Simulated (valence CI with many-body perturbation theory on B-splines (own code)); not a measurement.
**Questions on Ds77+**

Method: relativistic CI+MBPT: five valence electrons over a frozen Dirac-Fock core [Ar] 3d10, a basis of 9 s, 9 p, 8 d, 6 f, 3 g, 1 h functions for each j, with the one-electron correlation potential Σ1, the two-electron term Σ2, the three-electron term Σ3, Breit, model QED; selected CI, second order for the rest (own B-spline code, finite nucleus).

The last digits are not significant, and no measured levels were compared; by estimate large intervals hold to a few tenths of a per cent, small ones and those within an open d or f shell to about a per cent. Among the levels kept, up to 600 cm⁻¹ of a level comes from second order outside the variational space, and about a tenth of that is noise between levels of different J, which matters for small intervals.

Levels are named by their leading jj configuration (3d3/2^4 stands for four electrons in 3d with j = 3/2), which in mixed levels can hold well under half, so a name can repeat and another be missing.

Rates and lifetimes use the calculated energies. Strong lines usually hold to 10 to 20 %, long lifetimes can be off by a factor of two.

(1) What is the ground level?

(2) What is the ionisation energy?

(3) How well does LS coupling describe the low levels?

(4) Where does the other parity begin?

(5) What are the static dipole polarisabilities of the lowest levels?

(6) Name the longest-lived excited levels whose lifetime is computed, and their main decay.

(7) Among levels below 1651.9 eV, which E1 lines absorb most strongly from the ground level?

Answers

(1) (4s^2 4p1/2^2 4p3/2) J=3/2, composition 49 % 4s2.4p3 2P° + 28 % 4s2.4p3 2D° + 23 % 4s2.4p3 4S°, g = 1.326.

(2) 6281.8 eV; NIST lists 6280 ± 120 eV (theoretical).

(3) Among the lowest 20 levels the leading LS term, summed over configurations, holds 55 % on average. For single configurations the figures are 54 % in LS and 98 % in jj coupling. Terms mix most in the J = 5/2 level at 459.9 eV, where the leading one holds 37 %.

(4) At (4s^2 4p1/2^2 4d3/2) J=3/2, 290.7 eV.

(5) (4s^2 4p1/2^2 4p3/2) J=3/2 0.00340 (tensor 0.00011) bohr³, of which the core gives 0.000295.

(6) (4s^2 4p1/2 4p3/2 4d5/2) J=9/2 at 1294.9 eV lives 699 ps, mostly by E2 to (4s^2 4p1/2^2 4d5/2) J=5/2; (4s^2 4p1/2 4p3/2^2) J=1/2 at 862.3 eV lives 277 ps, mostly by M1 to (4s^2 4p1/2^2 4p3/2) J=3/2; (4s^2 4p1/2 4p3/2^2) J=3/2 at 841.4 eV lives 191 ps, mostly by M1 to (4s^2 4p1/2^2 4p3/2) J=3/2.

(7) to (4s^2 4p1/2 4p3/2 4d3/2) J=5/2 at 1.064 nm, f = 0.957; to (4s^2 4p1/2 4p3/2 4d3/2) J=3/2 at 1.060 nm, f = 0.946; to (4s 4p1/2^2 4p3/2^2) J=3/2 at 1.151 nm, f = 0.402.

Time and hardware: the calculation behind this took 4.2 min on one thread of Arm Neoverse V1. The host was shared with other jobs.
